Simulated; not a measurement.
Values are calculated unless marked as measured or tabulated.
The lithium ion Li2+, 1 electrons, occupied as 1s0.5 2p0.5 (fractional occupations, a model configuration). Code: a radial shooting solver on a logarithmic mesh with Libxc functionals. Model: Dirac Kohn-Sham, PBEsol, spin-unpolarised, spherical densities, point nucleus; open shells fill j = l - 1/2 first.

Unscreened Slater integrals over Kohn-Sham orbitals (cm^-1). Large and small components are both included. Empty in this configuration: 2p3/2.

F0(2p1/2,2p1/2): 106880
F0(2p1/2,1s1/2): 144680
G1(2p1/2,1s1/2): 25660
F0(2p1/2,2p3/2): 106870
G2(2p1/2,2p3/2): 51278
F0(1s1/2,1s1/2): 413930
F0(1s1/2,2p3/2): 144650
G1(1s1/2,2p3/2): 25654
F0(2p3/2,2p3/2): 106860
F2(2p3/2,2p3/2): 51279

The run behind this took 0.03 s (wall time) on one thread (processor not recorded).
